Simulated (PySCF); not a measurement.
**Dipole response of At⁻ (astatine, charge -1)**

[Rn], closed-shell 1S. Calculation: PySCF 2.14, in aug-cc-pVQZ-DK3; scalar relativity by spin-free X2C-1e. Coupled (time-dependent) response in atomic units; α is the mean over directions.

```
method  mean α (bohr³)  C₆ (like pair)  S(−4)
   UHF           72.68            1137   1311
```

S(−4) is the Cauchy moment in α(ω) = α(0) + S(−4) ω² + …

α(iu) at UHF:

```tsv
u (hartree)	α(iu) (bohr³)
0	72.68
0.0500	69.62
0.100	62.37
0.200	46.28
0.300	34.07
0.500	20.03
0.750	11.98
1.00	8.064
1.50	4.531
2.00	2.993
3.00	1.641
5.00	0.7252
```

A single London oscillator, α(iu) = α/(1 + u²/ω²), gives C₆ = (3/4) ω α². Matching the computed C₆ needs ω = 4 × 1137 / (3 × 72.68²) = 0.287 hartree.

For an ion, C₆ is the dispersion term alone; charge-induced terms of lower order in 1/R come first.

Spin-orbit coupling, which splits the p, d and f shells strongly at this Z, is absent.
